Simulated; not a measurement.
CCl3, charge +1, singlet, geometry from GFN2-xTB (a state made from the parent by changing its charge); MP2/6-31G** run with an electronic-structure code.

Here is a job for the program.
Input:
```yaml
crystal:
  periodic: [false, false, false]
  atoms:
    - {symbol: Cl, position_ang: [-1.08106868, -1.25957903, 0.05118236]}
    - {symbol: C, position_ang: [0.00050238, 0.00065209, 0.02519789]}
    - {symbol: Cl, position_ang: [1.63183799, -0.30694257, -0.02755882]}
    - {symbol: Cl, position_ang: [-0.55094662, 1.56629146, -0.03251692]}
basis:
  gaussian:
    orbitals: 6-31G__.json
total_charge: 1
magnetization: {spin_polarized: false}
correlation: {method: mp2}
```
The basis file holds 6-31G** in the JSON format of the Basis Set Exchange.

The log (banner, timings and long lists left out):

```
Functional definition: HF
646 factors; integrals over basis functions are off by at most 5.7e-4 eV
mean field evaluation 1: about -38527.5375 eV, gradient 2.7e1 eV
mean field evaluation 2: about -38527.7586 eV, gradient 2.7e1 eV
mean field evaluation 4: about -38529.7705 eV, gradient 2.6e0 eV
mean field evaluation 8: about -38529.8224 eV, gradient 2.2e-1 eV
mean field evaluation 16: about -38529.8228 eV, gradient 1.2e-6 eV
mean field -38529.82281451 eV, -1415.9448719813 hartree, gradient 1.2e-6 eV, S^2 0.000000; 0 other end points of the search recorded, 0 dependent functions left out
16 core orbitals not correlated
reference -38529.82281451 eV, -1415.9448719813 hartree; 12, 12 occupied and 44, 44 virtual orbitals, 646 factors
second order -14.25046350 eV of doubles, -0.00000000 eV of singles
Total energy: -38544.07327801 eV, -1416.4685668557 hartree
```
